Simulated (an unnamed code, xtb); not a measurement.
One start relaxed at several levels (xtb for GFN2-xTB, else the unnamed code in def2-TZVP; the unnamed code runs restricted): SiH(CH3)3, start shape: trigonal monopyramidal, C at the apex.

```xyz
14

Si     0.2430    -0.6612    -0.3634
C      0.8169     0.5553     0.9172
H      0.9835     0.0377     1.8619
H      1.7471     1.0183     0.5881
H      0.0572     1.3249     1.0542
C      0.1449     0.7051    -1.6175
H      0.4433     1.6458    -1.1547
H      0.8119     0.4829    -2.4504
H     -0.8779     0.7895    -1.9843
C     -1.2354    -1.0673     0.6850
H     -1.8425    -1.8199     0.1819
H     -0.9030    -1.4540     1.6484
H     -1.8294    -0.1667     0.8407
H      1.4399    -1.3904    -0.2070
```
Charge 0, spin multiplicity 1.

Bonds are judged by distance (1.2 times the sum of covalent radii, 1.32 for bridging hydrogen, 1.5 where pieces are held stiffly; atoms across a flat four-ring of two O, N, S or halogen bridges, and doubly bridged s-block atoms, are not joined).

```json
[
 {"level": "GFN2-xTB", "first stationary point": "minimum", "lowering from it (kcal/mol)": "0.0", "final structure": "same bonds, tetrahedral", "point group": "C3v", "C–Si bonds (Å)": "1.903", "C–H bonds (Å)": "1.086 to 1.087", "Si–H bonds (Å)": "1.475", "lowest mode (cm⁻¹)": "103", "rough cost (core-s, shared machine)": "-"},
 {"level": "PBE", "first stationary point": "minimum", "lowering from it (kcal/mol)": "0.0", "final structure": "same bonds, tetrahedral", "point group": "C3v", "C–Si bonds (Å)": "1.886", "C–H bonds (Å)": "1.100 to 1.101", "Si–H bonds (Å)": "1.504", "lowest mode (cm⁻¹)": "144", "rough cost (core-s, shared machine)": "200"},
 {"level": "PBE0", "first stationary point": "minimum", "lowering from it (kcal/mol)": "0.0", "final structure": "same bonds, tetrahedral", "point group": "C3v", "C–Si bonds (Å)": "1.875", "C–H bonds (Å)": "1.093 to 1.094", "Si–H bonds (Å)": "1.495", "lowest mode (cm⁻¹)": "148", "rough cost (core-s, shared machine)": "300"}
]
```
